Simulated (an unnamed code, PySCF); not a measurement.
Molecule: CN, net charge 0, doublet state. 
Geometry from a B3LYP-D3(BJ)/def2-TZVP (unnamed code) optimisation:
```xyz
2

C      0.0000     0.0000    -0.6258
N      0.0000     0.0000     0.5364
```
Charge 0, spin multiplicity 2.

Total electronic energies in hartree. Correlated levels leave the core frozen unless marked. UHF or UKS for open shells. No spin-orbit coupling. Non-relativistic. CBS marks a two-point X^-3 extrapolation of the correlation energy; Hartree-Fock from the larger set (for Q and 5 zeta extrapolated as (X+1)exp(-9√X)).

The UHF reference is spin-contaminated (<S^2> 0.37 over the pure value in the largest basis). The T1 diagnostic of CCSD in the largest basis is 0.086, which is high, so the coupled-cluster rows are less sure than usual. The program attaches cautions to coupled-cluster runs of this state: large orbital response.

```json
[
 {"level": "HF/def2-SVPD", "program": "unnamed code", "energy (Eh)": "-92.13230"},
 {"level": "RI-HF/cc-pVTZ", "program": "unnamed code", "energy (Eh)": "-92.23516"},
 {"level": "BLYP/def2-TZVPD", "program": "unnamed code", "energy (Eh)": "-92.74041"},
 {"level": "BP86-D3(BJ)/def2-TZVPD", "program": "PySCF + dftd3", "energy (Eh)": "-92.75236"},
 {"level": "r2SCAN0/def2-TZVPD", "program": "unnamed code", "energy (Eh)": "-92.67781"},
 {"level": "RI-MP2/def2-QZVPP", "program": "unnamed code", "energy (Eh)": "-92.53713"},
 {"level": "CCSD/def2-SVPD", "program": "unnamed code", "energy (Eh)": "-92.40242"},
 {"level": "CCSD/CBS(cc-pVTZ,cc-pVQZ)", "program": "unnamed code", "energy (Eh)": "-92.5820"},
 {"level": "CCSD(T)/CBS(cc-pVQZ,cc-pV5Z)", "program": "unnamed code", "energy (Eh)": "-92.6041"}
]
```

Totals of different functionals don't rank their quality; only differences between species are comparable.
